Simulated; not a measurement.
The numbers below are computed, except where a source is named.
Ga+, configuration [Ar] 3d10 4s2.

Code: a radial shooting solver on a logarithmic mesh with Libxc functionals. Model: Dirac Kohn-Sham, revPBE, spin-unpolarised, spherical densities, point nucleus.

Energy parts (hartree):
total: -1943.96893
kinetic: 1982.61386
electron-nucleus: -4681.43977
Hartree: 830.37902
exchange-correlation: -75.52204

Orbitals (lengths in bohr, moments of r in powers of bohr; <r^-3> diverges for s and p1/2; r(max) is where P^2 peaks):
| orbital | occ. | eigenvalue (hartree) | <r^-3> | r(max) | <1/r> | <r^4> | small-component weight |
|---|---|---|---|---|---|---|---|
| 1s1/2 | 2 | -376.1700 | - | 0.03178 | 31.31 | 0.00002598 | 1.26e-02 |
| 2s1/2 | 2 | -46.67897 | - | 0.1825 | 6.886 | 0.005428 | 2.41e-03 |
| 2p1/2 | 2 | -41.34789 | - | 0.1445 | 6.844 | 0.003843 | 2.40e-03 |
| 2p3/2 | 4 | -40.33171 | 860.5 | 0.1474 | 6.669 | 0.004087 | 2.36e-03 |
| 3s1/2 | 2 | -5.74748 | - | 0.5646 | 2.192 | 0.3908 | 5.44e-04 |
| 3p1/2 | 2 | -4.02519 | - | 0.5615 | 2.061 | 0.4989 | 4.94e-04 |
| 3p3/2 | 4 | -3.89213 | 113.5 | 0.5698 | 2.019 | 0.5320 | 4.82e-04 |
| 3d3/2 | 4 | -1.01524 | 11.93 | 0.5321 | 1.658 | 1.882 | 3.47e-04 |
| 3d5/2 | 6 | -0.99826 | 11.59 | 0.5351 | 1.646 | 1.948 | 3.43e-04 |
| 4s1/2 | 2 | -0.59618 | - | 1.852 | 0.5871 | 53.06 | 5.69e-05 |

The highest occupied level is 4s1/2 at -16.223 eV. Summed over all electrons, <r^2> = 24.49 bohr^2, which gives a Langevin (diamagnetic) susceptibility term of -19.4 x 10^-6 cm^3/mol. For comparison, the ionisation energy in NIST's Atomic Spectra Database is 20.515 eV (measured). In exact Kohn-Sham theory the highest level is minus the ionisation energy, but local and semilocal functionals leave it too shallow, through self-interaction and a potential that decays too fast; potentials with the right tail come closer.

Timing: the run behind this took 0.08 s on one thread (processor not recorded).
